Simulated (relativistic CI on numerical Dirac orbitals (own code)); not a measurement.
Radial Dirac CI calculation of Co XII.

Command:

```sh
python run_levels.py task.json out
```

Input:

```
atom Co  Z=27  charge=11  electrons=16
nucleus A=59  rms_radius_fm=3.7875
hamiltonian dirac-coulomb  breit=on  qed=on  c_scale=0.2
orbitals kli  potential=per-configuration
slater_scale 1
correlation none
mixing on
grid step=0.0125 r_max=8.6
scf mixing=0.4 start=green max_iterations=83 tolerance=2e-08 node_fill=0.05
configurations
  [Ne] 3s2 3p4
  [Ne] 3s 3p5
  [Ne] 3p6
end
```

Output:

```
SCF 1: [Ne] 3s2 3p4
 iter      energy (Ha)   residual   last orbital (Ha)
    1     -1911.311480   6.90e+00    -20.65762
    2     -1962.653934   3.51e+00    -15.78928
    3     -1980.566001   1.90e-01    -11.86386
    4     -1980.541496   8.71e-02    -11.95732
    5     -1980.572933   2.17e-03    -11.81111
    6     -1980.572891   3.62e-04    -11.81601
    7     -1980.572783   1.06e-04    -11.81575
    8     -1980.572788   2.76e-06    -11.81560
    9     -1980.572788   1.14e-06    -11.81560
   10     -1980.572788   3.19e-09    -11.81560
SCF 2: [Ne] 3s 3p5
 iter      energy (Ha)   residual   last orbital (Ha)
    1     -1904.451640   6.87e+00    -20.65762
    2     -1955.288270   3.49e+00    -15.80318
    3     -1972.928766   1.79e-01    -11.91275
    4     -1972.906620   7.84e-02    -12.01358
    5     -1972.933841   1.45e-03    -11.87706
    6     -1972.933881   4.29e-04    -11.88079
    7     -1972.933781   9.04e-05    -11.88077
    8     -1972.933787   2.07e-06    -11.88064
    9     -1972.933787   7.45e-07    -11.88063
   10     -1972.933787   6.80e-09    -11.88063
SCF 3: [Ne] 3p6
 iter      energy (Ha)   residual   last orbital (Ha)
    1     -1897.201893   6.84e+00    -20.65762
    2     -1947.578399   3.47e+00    -15.81924
    3     -1964.966896   1.69e-01    -11.96637
    4     -1964.945269   7.13e-02    -12.07102
    5     -1964.969102   7.06e-04    -11.94356
    6     -1964.969262   3.86e-04    -11.94587
    7     -1964.969180   6.34e-05    -11.94583
    8     -1964.969185   1.40e-06    -11.94573
    9     -1964.969185   4.07e-07    -11.94573
   10     -1964.969185   2.08e-08    -11.94573
   11     -1964.969185   7.61e-10    -11.94573
orbital energies (Ha): 1s -446.6397  2s -82.8049  2p1/2 -70.0983  2p3/2 -35.7146  3s -21.0195  3p1/2 -17.8578  3p3/2 -11.8156
configuration averages (Ha): Dirac-Coulomb, Breit, QED
  3s2 3p4                      -1980.572788   24.613576   36.377059
  3s 3p5                       -1972.933787   24.494972   35.887787
  3p6                          -1964.969185   24.380609   35.387702
levels: no., configuration, term, J, E (cm-1), weight
   1 3s2 3p4                3P   2                0.0  0.68
   2 3s2 3p4                1S   0            45767.5  0.66
   3 3s2 3p4                3P   1          1113689.8  1.00
   4 3s2 3p4                1D   2          1127102.2  0.68
   5 3s 3p5                 3P*  2          1895845.3  1.00
   6 3s 3p5                 1P*  1          1950815.5  0.62
   7 3s2 3p4                3P   0          2310470.4  0.65
   8 3s 3p5                 3P*  0          3021446.7  1.00
   9 3s 3p5                 3P*  1          3078669.6  0.62
  10 3p6                    1S   0          3918755.8  1.00
lowest total energy -1923.026569 Ha
end: converged
```

Against the reference input this run has: speed of light × 0.2. The reference run ends at -1342.336626 Ha with Breit and QED terms. The iteration limit was 83 against 150. With a changed speed of light or nuclear radius the levels are not those of the real ion, and the QED model is not rescaled. This setting is bad on purpose; its numbers may not be properties of the ion.
